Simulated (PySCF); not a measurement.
Dipole response of Ac+ (actinium, charge +1)

[Rn] 7s2, closed-shell 1S. All numbers are calculated (PySCF 2.14, scalar relativity by spin-free X2C-1e, in ANO-RCC-VTZP). Coupled (time-dependent) response in atomic units; α is the mean over directions. The basis has no added diffuse functions, which lowers α and C₆.

```tsv
method	mean α (bohr³)	C₆ (like pair)	S(−4)
BHandHLYP	104.7	1512	3907
```

S(−4) is the Cauchy moment in α(ω) = α(0) + S(−4) ω² + …

α(iu) at BHandHLYP:

| u (hartree) | α(iu) (bohr³) |
| --- | --- |
| 0 | 104.7 |
| 0.0500 | 95.89 |
| 0.100 | 77.06 |
| 0.200 | 45.50 |
| 0.300 | 29.35 |
| 0.500 | 16.30 |
| 0.750 | 10.20 |
| 1.00 | 7.211 |
| 1.50 | 4.263 |
| 2.00 | 2.870 |
| 3.00 | 1.607 |
| 5.00 | 0.7369 |

A single London oscillator, α(iu) = α/(1 + u²/ω²), gives C₆ = (3/4) ω α². Matching the computed C₆ needs ω = 4 × 1512 / (3 × 104.7²) = 0.184 hartree.

For an ion, C₆ is the dispersion term alone; charge-induced terms of lower order in 1/R come first.

Spin-orbit coupling, which splits the p, d and f shells strongly at this Z, is absent.

Run time: the PySCF run behind this took 22 s of wall time on 2 threads of Arm Neoverse V2. The host was shared with other jobs. Work shared with other runs, such as the integrals, isn't counted.
